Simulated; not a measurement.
# Abstraction of Br: GeH2Br2 + SiH3(SiH2) → GeH2Br + SiH2(SiH3)Br

Species: GeH2Br2 `[Br][GeH2][Br]`, singlet; SiH3(SiH2), doublet; GeH2Br `[GeH2][Br]`, doublet; SiH2(SiH3)Br, singlet. A radical takes Br: the energy is the difference in strength between the Ge–Br bond broken and the Si–Br bond made.

Shapes, held fixed at every level: PBE0-D4/def2-TZVP. Programs: an electronic-structure code. The zero-point and thermal change to 298 K, harmonic and unscaled (PBE0-D4/def2-TZVP), is +0.6 kJ/mol.

```tsv
level	kind	ΔH(298 K) (kJ/mol)	less CCSD(T)/def2-TZVPP	core time (sum over the molecules)
HF/def2-SVP	Hartree–Fock	-24.0	+0.7	–
HF/def2-TZVPP	Hartree–Fock	-28.7	-4.0	–
PBE-D4/def2-TZVPP	GGA	-29.9	-5.2	23 s
B3LYP-D4/def2-TZVPP	global hybrid	-33.4	-8.7	41 s
r2SCAN0-D4/def2-TZVPP	global hybrid	-28.1	-3.4	53 s
CCSD(T)/def2-SVP	coupled cluster or CI	-21.7	+3.0	34 s
CCSD(T)/def2-TZVPP	coupled cluster or CI	-24.7	0.0	6.4 min
```

The highest level, CCSD(T)/def2-TZVPP, gives ΔH(298 K) = -24.7 kJ/mol; the levels span -33.4 to -21.7. The column of differences is taken from that level and isn't an error. No measured value is set beside it here. Open shells run unrestricted. Relativity is left out for Br, Ge. Outer-core shells of Br, Ge are correlated, in sets that cover them unevenly. Core time is wall time times threads, on shared x86 and Arm servers, and rough.

Cost: 24 timed runs behind this (inputs of 4 to 8 atoms) needed 1.2 s to 2.9 min of wall time each (median 5.5 s), on 2 to 4 threads (processor not recorded). Of these: PBE-D4/def2-TZVPP single point (4 runs), 1.2 to 3.9 s each; PBE0-D4/def2-TZVP vibrational analysis (4 runs), 29 s to 2.9 min each. Each time covers all that its run computed. The program was a development build.
